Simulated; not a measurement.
```yaml
crystal:
  periodic: [true, true, true]
  atoms:
    - {symbol: In, position_ang: [-0.001512, 0.003587, -1.050056]}
    - {symbol: C, position_ang: [0.001714, -0.004090, 1.196319]}
    - {symbol: H, position_ang: [-1.027334, 0.042121, 1.589701]}
    - {symbol: H, position_ang: [0.558258, 0.862485, 1.590173]}
    - {symbol: H, position_ang: [0.475906, -0.920837, 1.584326]}
    - {symbol: H, position_ang: [1.699059, -0.021142, -1.639285]}
    - {symbol: H, position_ang: [-0.829867, 1.492377, -1.630658]}
    - {symbol: H, position_ang: [-0.876214, -1.454490, -1.640520]}
basis:
  gaussian: {orbitals: def2-TZVPD}
total_charge: -1
hamiltonian: {xc: {name: wPBEh}}
```

```sh
$ dft run in.yaml --threads 2 --pin off --events-out ev --progress --plain --max-ram 4352MiB
```

Output, abridged:

```
Error: YAML parse error: error: line 2 column 3: crystal: missing field `lattice` (a structure is typed as `lattice` and `atoms`, a molecule's as `atoms` in Å alone, or read from a run's directory, `checkpoint`)
 --> <input>:2:3
1 | crystal:
2 |   periodic: [true, true, true]
3 |   atoms:
4 |     - {symbol: In, position_ang: [-0.001512, 0.003587, -1.050056]}
```

Something in this input is off. What?

The species is marked periodic without a cell. The input was rejected before any iteration.

Run time: the calculation behind this (8 atoms in its input) lasted 0.05 s of wall time on 2 threads of Arm Neoverse V2. The host was shared, and the program was a development build.
